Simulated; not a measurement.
Correlation energies from several functionals, in hartree. Species: C5+ 1s1; Sb [Kr] 4d10 5s2 5p3; Ca [Ar] 4s2. Calculated with a radial shooting solver on a logarithmic mesh with Libxc functionals: non-relativistic Kohn-Sham, PBE, spin-polarised, spherical densities, point nucleus. Every spin shell is full or empty, so the densities are truly spherical. Functionals are evaluated on that one density, not self-consistently.

functional         C5+       Sb        Ca
PW92         -0.042930  -4.8336   -1.5764
VWN5         -0.042858  -4.8551   -1.5834
Chachiyo     -0.042494  -4.7689   -1.5489
PBEsol      -0.0087103  -3.0585  -0.90015
P86          0.0028668  -3.0653  -0.88923
AM05         -0.037465  -4.5055   -1.4325
SCAN                 0  -2.6999  -0.77301
B95                  0  -3.2835  -0.91181

Timing: 3 timed runs behind this took 0.06 to 0.24 s of wall time each, on one thread (processor not recorded).
